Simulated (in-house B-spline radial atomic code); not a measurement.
Fr⁷⁺. Computed with a B-spline radial atomic code. Model: all-electron spherical atom, spin shells full or empty, radial basis limit, no spin-orbit coupling, Breit or QED, empty-state partial waves extrapolated as (l+1/2)^-4, RPA, G0W0 and static COHSEX of the highest shell as one setting changes (uncorrelated shells keep exact exchange).

Empty levels are discrete states of a finite basis, so the steps are uneven.

Without the two-electron picture change, core correlation of heavy ions comes too large.

Given: element Fr; charge 7; filled core Xe; hamiltonian one-electron scalar X2C; mean-field start PBE0; highest l of empty states 9; nuclear rms radius 5.6951 fm; lowest nl shells left uncorrelated 12; highest mean-field shell 6s; box radius 8.41 bohr.

Shell: 4f 7 7, 5d 5 5, 6s 1 1 (electrons up and down).

```tsv
highest empty level kept (hartree)	RPA correlation energy (hartree)	G0W0 level (eV)	G0W0 minus most complete (meV)	COHSEX level (eV)	linearised minus solved G0W0 (meV)
21.33	-0.62757	-108.53	70.3	-110.54	4.8
42.67	-0.66265	-108.58	21.7	-110.67	4.9
74.67	-0.67455	-108.59	7.9	-110.72	5
128	-0.67904	-108.6	2.4	-110.73	5
213.33	?	?	?	?	?
384	-0.68022	-108.6	0.5	-110.74	5
640	-0.68042	-108.6	0.2	-110.74	5
1280	-0.68049	-108.6	0.1	-110.74	5
2560	-0.68052	-108.6	0	-110.74	5
5333.3	?	?	?	?	?
12800	-0.68053	-108.6	0	-110.74	5
42667	-0.68053	-108.6	0	-110.74	5
```

Task: What follows for highest empty level kept = 5333.3?

Result: RPA correlation energy -0.68053 hartree; G0W0 level -108.6 eV; G0W0 minus most complete 0 meV; COHSEX level -110.74 eV; linearised minus solved G0W0 5 meV.

Task: What follows for highest empty level kept = 213.33?

Result: RPA correlation energy -0.67974 hartree; G0W0 level -108.6 eV; G0W0 minus most complete 1.4 meV; COHSEX level -110.74 eV; linearised minus solved G0W0 5 meV.

Time and hardware: 12 timed runs behind this took 1.4 to 1.8 s of wall time each (median 1.6 s), on one thread of Arm Neoverse N1. The hosts were shared with other jobs.
